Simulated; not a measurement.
Values are calculated unless marked as measured or tabulated.
Minus the highest occupied eigenvalue as an estimate of the ionisation energy, Md to Md19+. The LB94 potential has the -1/r tail that LDA and GGA lack but no energy functional. Level of theory: Dirac Kohn-Sham, LB94 model potential, spin-unpolarised, spherical densities, finite nucleus; open shells fill j = l - 1/2 first; Fermi nuclear charge, rms radius 5.89 fm (estimated from 0.836 A^(1/3) + 0.57 fm) (a radial shooting solver on a logarithmic mesh with Libxc functionals).

species  configuration   HOMO  -e(HOMO) (eV)  <r> (bohr)  IE, NIST (eV)       kind
Md       [Rn] 5f13 7s2  7s1/2          7.678        3.51            6.6  semi-emp.
Md+      [Rn] 5f13 7s1  7s1/2         14.448        3.21           12.4  semi-emp.
Md2+         [Rn] 5f13  5f7/2         26.935        1.09           24.3  semi-emp.
Md3+         [Rn] 5f12  5f7/2         42.768        1.05           40.0  semi-emp.
Md4+         [Rn] 5f11  5f7/2         60.016        1.01             54     theory
Md5+         [Rn] 5f10  5f7/2         78.478       0.980             76     theory
Md6+          [Rn] 5f9  5f7/2         98.021       0.954             96     theory
Md7+          [Rn] 5f8  5f7/2         118.55       0.930            115     theory
Md8+          [Rn] 5f7  6p3/2         139.67        1.39            144     theory
Md9+          [Rn] 5f6  6p3/2         157.87        1.36            162     theory
Md10+         [Rn] 5f5  6p3/2         176.68        1.33            187     theory
Md11+         [Rn] 5f4  6p3/2         196.00        1.30            215     theory
Md12+     [Hg] 5f7 6p2  5f7/2         216.02       0.879            240     theory
Md13+     [Hg] 5f6 6p2  5f5/2         243.73       0.849            260     theory
Md14+     [Hg] 5f6 6p1  5f5/2         265.89       0.841            282     theory
Md15+         [Hg] 5f6  5f5/2         288.53       0.833            307     theory
Md16+         [Hg] 5f5  5f5/2         315.04       0.819            334     theory
Md17+         [Hg] 5f4  5f5/2         342.20       0.806            360     theory
Md18+         [Hg] 5f3  5f5/2         370.02       0.793            386     theory
Md19+         [Hg] 5f2  5f5/2         398.47       0.781            412     theory

Reference values: NIST Atomic Spectra Database (exp. = measured, semi-emp. = semi-empirical, theory = theoretical value adopted there). Spin polarisation and multiplet splitting are left out.

Beside tabulated values, note that spin-unpolarised runs miss the spin-polarisation part of the exchange energy of open shells.

Run times: 20 timed runs behind this took 0.19 to 5.1 s of wall time each (median 0.23 s), on one thread (processor not recorded).
